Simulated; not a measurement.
Reactions of CH$_{9}$GeNSi (`[CH3][GeH]([NH2])[SiH3]`).

Isolated molecules relaxed with PBE0-D4/def2-TZVP; ΔE leaves out vibrations. CBS: MP2 limit from def2 TZ/QZ plus the TZ coupled-cluster correction, frozen cores. This one scheme is used for every species. For Ge outer-core shells are correlated without core-valence functions, which leaves a few kJ/mol of doubt a bond. Scalar relativity is left out up to krypton. One conformer a species, not always the lowest.

(1) Order these by ΔE at CCSD(T)/CBS, lowest first. (Best estimate.)
A. `[CH3][GeH]([NH2])[SiH3]` + `CC#CO` → `CC#C[SiH3]` + `[CH3][GeH]([NH2])[OH]`
B. `[CH3][GeH]([NH2])[SiH3]` → `[CH3][GeH]` + `N[SiH3]`
C. `[CH3][GeH]([NH2])[SiH3]` + `B[SiH]1BO1` → `[SiH3][SiH]1BO1` + `[BH2][GeH]([CH3])[NH2]`
D. `[CH3][GeH]([NH2])[SiH3]` → `N[CH2][GeH2][SiH3]`
E. `[CH3][GeH]([NH2])[SiH3]` + `[AlH2][SiH2]Cl` → `[CH3][GeH]([SiH3])[Cl]` + `N[SiH2][AlH2]`
F. `[CH3][GeH]([NH2])[SiH3]` → `C[SiH](N)[GeH3]`
G. `[CH3][GeH]([NH2])[SiH3]` + HCl → `[CH3][GeH]([SiH3])[Cl]` + NH₃

Largest T1 diagnostic: 0.021, for `B[SiH]1BO1`.

Results:

(1) A (-182.7 kJ/mol), G (-82.4 kJ/mol), F (-56.1 kJ/mol), E (-25.0 kJ/mol), C (+20.4 kJ/mol), D (+90.8 kJ/mol), B (+137.5 kJ/mol).

Wall times of runs on species here (2 to 13 atoms): PBE0-D4/def2-TZVP relaxation (16 runs), 0.65 to 58 s each; PBE0-D4/def2-TZVP vibrational analysis (15 runs), 1.5 s to 3.3 min each. They ran on 2 to 4 threads of various AMD EPYC, Arm Neoverse and Intel Xeon processors (where recorded). Some hosts were shared with other jobs. The program was a development build.
